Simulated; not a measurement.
Reaction (formal exchange of groups at the Al–O bond): `[SiH3][O][Al]([Cl])[O][SiH3]` + CH₄ → `[CH3][Al]([Cl])[O][SiH3]` + silanol

Program: an electronic-structure code. Geometries: PBE0-D4/def2-TZVP. ΔE: electronic, gas phase. CCSD(T)/CBS adds triple-zeta CCSD(T) − MP2 to the extrapolated MP2 energy (def2 sets, frozen cores). This one scheme is used for every species. DFT in def2-TZVPP. B3LYP here is the variant with VWN-RPA as its local correlation; programs differ in this. Each species was taken in one conformer, which may not be the lowest.

| level | ΔE (kJ/mol) |
| --- | --- |
| ωB97X-V | 152.4 |
| B3LYP | 155.2 |

(1) What does CCSD(T)/CBS give? (An estimate is asked.)

Largest T1 diagnostic among the species: 0.011.

Results:

(1) The calculation gave: +155.0 kJ/mol. The listed levels differ from it by -2.6, 0.2 kJ/mol.

At CCSD(T), def2-SVP lies +11.5 kJ/mol from the extrapolated value and def2-TZVPP +1.7 kJ/mol. From PBE to PBE0 (25 % exact exchange), in def2-TZVPP and without D4, ΔE moves by +7.0 kJ/mol. In def2-TZVPP, CCSD(T) changes the Hartree–Fock value by −18.4 kJ/mol (the triples alone add −2.9 kJ/mol) and MP2 changes it by −16.7 kJ/mol.

CCSD(T)/CBS has its own doubt, a few kJ/mol and more with outer-core shells, so smaller differences from it don't rank the levels.

Wall-clock times of runs on species here (5 to 12 atoms): CCSD(T)/def2-SVP single point (4 runs), 0.2 to 11 s each; PBE0-D4/def2-TZVP vibrational analysis (4 runs), 1.7 s to 4.8 min each. They ran on 2 to 4 threads of Arm Neoverse V1 (where recorded). Some hosts were shared with other jobs. The program was a development build.
